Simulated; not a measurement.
Reactions of `COB(N)O`.

Computed with an electronic-structure code on PBE0-D4/def2-TZVP structures; ΔE is electronic, products minus reactants. CBS: MP2 limit from def2 TZ/QZ plus the TZ coupled-cluster correction, frozen cores. This one scheme is used for every species, atoms too. Functionals use def2-TZVPP. No spin–orbit coupling; open shells (•) take unrestricted orbitals. Spin–orbit coupling would lower the free atoms: a little for B, C, O. Elements past krypton have def2 core potentials. For In outer-core shells are correlated without core-valence functions, so the limit isn't a true one: a few kJ/mol of doubt a bond, and 10 to 20 or more in all where bonds break to atoms. Each species was taken in one conformer, which may not be the lowest.

```
                                                            reaction  PBE0-D4 (eV)
                            `COB(N)O` → `[CH2]` (triplet) + `NB(O)O`          3.96
                             `COB(N)O` + SiH₄ → `COB(N)[SiH3]` + H₂O          1.29
                                           `COB(N)O` → `NBO` + `C=O`          2.36
                     `COB(N)O` + `C[SiH2]F` → `COB(N)F` + `C[SiH2]O`          0.22
                              `COB(N)O` → B• + C• + 6 H• + N• + 2 O•         46.55
                       `COB(N)O` + `NB(O)Cl` → `COB(O)Cl` + `NB(N)O`          0.25
                                                 `COB(N)O` → `OBNCO`          1.57
                                     `COB(N)O` → `CO[B]N`• + `[OH]`•          6.29
                       `COB(N)O` + `CO[Si]C` → `CB(N)O` + `CO[Si]OC`         -0.36
`COB(N)O` + `C[O][In]([SH])[SH]` → `COB(N)OC` + `[OH][In]([SH])[SH]`         -0.04
```

(1) Give the CCSD(T)/CBS values in the same order. (Estimate.)

Largest T1 diagnostic: 0.015, for `C=O`.

Answers

(1) The program gave: 3.97, 1.35, 2.26, 0.24, 46.53, 0.23, 1.62, 6.52, -0.37, -0.05 eV.

Wall times of runs on species here (2 to 14 atoms): PBE0-D4/def2-TZVPP single point (23 runs), 0.2 to 4.5 s each; PBE0-D4/def2-TZVP vibrational analysis (19 runs), 0.8 s to 4.1 min each. They ran on 2 to 8 threads of various AMD EPYC, Arm Neoverse and Intel Xeon processors (where recorded). Some hosts were shared with other jobs. The program was a development build.
